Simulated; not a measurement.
Molecule: SbCl, net charge 0, triplet state. 
Coordinates optimised at B3LYP-D3(BJ)/def2-TZVP:
```xyz
2

Sb     0.0000     0.0000    -0.5910
Cl     0.0000     0.0000     1.7731
```
Charge 0, spin multiplicity 3.

Quantity: vertical ionisation energy (to the doublet state of charge +1; each state is the SCF solution reached for its spin), in eV. Cores are frozen in MP2, double hybrids, RPA and coupled cluster. Open shells: UHF or UKS. Spin-orbit coupling is left out. Frozen are the shells of the preceding noble gas and the d and f shells that filled before the atom's block. Past Kr the def2 sets carry scalar-relativistic core potentials. CBS marks a two-point X^-3 extrapolation of the correlation energy; Hartree-Fock from the larger set.

```csv
level,program,vertical ionisation energy (eV)
SVWN5/def2-TZVPD,unnamed code,8.63
PBE/def2-TZVPD,unnamed code,8.50
B3LYP/def2-TZVPD,unnamed code,8.63
BHLYP/def2-TZVPD,unnamed code,8.70
```

### Question
Predict the CCSD(T)/CBS(def2-TZVPPD,def2-QZVPPD) result.

### Answer
8.74 eV
